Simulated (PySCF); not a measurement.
## Substituent chemical shifts

Parent skeleton `[SiH3:1][O:2][GeH3:3]`; one hydrogen on atom 3 is replaced by X. Hydrogens on one atom are averaged.

PySCF 2.14.0 with density-fitted response routines calculation with geometry: PBE0-D3(BJ)/def2-SVP and shielding tensors at PBE0/pcSseg-1 (GIAO); no relativistic terms, one averaged value for each set of equivalent atoms, one conformer, isolated molecule.

References, each an isolated molecule treated in the same way: ²⁹Si (σref 351.99) and ¹H (σref 31.27) vs TMS; H2O for ¹⁷O (σref 334.56); GeMe4 for ⁷³Ge (σref 1330.28).

Parent (X = H): Si1 -31.4, O2 -17.7, Ge3 -70.8, H(Si1) 5.01, H(Ge3) 5.15 ppm. Effects are Δδ = δ(X) − δ(H), positive for deshielding.

**Question.** Give Δδ (ppm) for X = CONMe2, C2F5, N-pyrrolidinyl.

**Answer.** 
```csv
X,SMILES,Si1,O2,Ge3,H(Si1),H(Ge3)
CONMe2,CN(C)[C](=O)[GeH2][O][SiH3],-2.2,+43.6,-37.7,+0.03,-0.13
C2F5,FC(F)(F)[C](F)(F)[GeH2][O][SiH3],+2.7,+17.5,+21.4,+0.08,+0.10
N-pyrrolidinyl,[SiH3][O][GeH2][N]1CCCC1,-5.6,+58.2,+47.8,-0.03,+0.00
```

**Question.** Which position responds most, and to which substituents?

**Answer.** Ge3: from -37.7 ppm with CONMe2 to +47.8 ppm with N-pyrrolidinyl.

Unscaled 17O shifts of doubly bonded oxygen tend to come out too high, by tens of ppm or more. Experimental scales use liquid or dissolved standards, which lie at an offset from isolated H2O (liquid H2O: subtract about 36 ppm).

Cost: 4 timed runs behind this (PBE0/pcSseg-1 NMR shielding; inputs of 9 to 21 atoms) took 12 s to 2 min of wall time each, on one thread of Arm Neoverse N1 or Intel Xeon Platinum 8488C. The hosts were shared, so the times are rough.
